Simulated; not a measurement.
Os II, 75 electrons, occupied as [Xe] 4f14 5d6 6s1. All-electron calculation, scalar-relativistic Kohn-Sham, MS2 meta-GGA, spin-polarised, spherical densities, finite nucleus; open shells are filled with parallel spins first (spin-orbit coupling, left out, can overturn this in heavy ions); meta-GGA in the generalised Kohn-Sham scheme; Fermi nuclear charge, rms radius 5.4126 fm. Program: a radial shooting solver on a logarithmic mesh with Libxc functionals.

Unscreened Slater integrals over Kohn-Sham orbitals (hartree). They are taken over the spin-up orbitals.

integral      value
F0(6s,6s)   0.32994
F0(6s,5d)   0.38356
G2(6s,5d)   0.10446
F0(6s,4f)   0.43276
G3(6s,4f)  0.012393
F0(6s,5p)   0.40910
G1(6s,5p)  0.031292
F0(5d,5d)   0.52058
F2(5d,5d)   0.26633
F4(5d,5d)   0.17450
F0(5d,4f)   0.68122
F2(5d,4f)   0.15081
F4(5d,4f)  0.069379
G1(5d,4f)  0.052734
G3(5d,4f)  0.047429
G5(5d,4f)  0.037352
F0(5d,5p)   0.60828
F2(5d,5p)   0.29139
G1(5d,5p)   0.34332
G3(5d,5p)   0.21129
F0(4f,4f)    1.6470
F2(4f,4f)   0.80524
F4(4f,4f)   0.50999
F6(4f,4f)   0.36830
F0(4f,5p)   0.94193
F2(4f,5p)   0.29524
G2(4f,5p)   0.12201
G4(4f,5p)   0.10025
F0(5p,5p)   0.76668
F2(5p,5p)   0.41373

Derived for the open shells (J is the average intra-shell exchange parameter used in DFT+U). 5d: Racah B = F2/49 - 5 F4/441 = 0.003457 hartree, C = 35 F4/441 = 0.01385 hartree, C/B = 4.01, F4/F2 = 0.655, J = (F2 + F4)/14 = 0.03149 hartree.

Timing: the run behind this took 0.28 s on one thread (processor not recorded).
